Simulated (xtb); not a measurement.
CdI2, charge +1, doublet, at a GFN2-xTB geometry (such geometries of metal compounds can be far from the true shape) (a state made from the parent by changing its charge; the spin is typed, not shown lowest).

Input for xtb:
```
$ xtb mol.xyz --gfn 2 --chrg 1 --uhf 1 --etemp 5000 --json

# file mol.xyz
3

Cd    -0.02135930     0.00986032     0.01528230
I     -0.24305620     2.07466686    -1.70162621
I      0.26240047    -2.08359696     1.68778564
```

Q: What does this run give for the total energy (a free energy at this electronic temperature), partial charges in atom order?

A: 
* **total energy (a free energy at this electronic temperature)**: -7.8101 Eh
* **partial charges in atom order**: Cd1 0.45, I2 0.28, I3 0.28
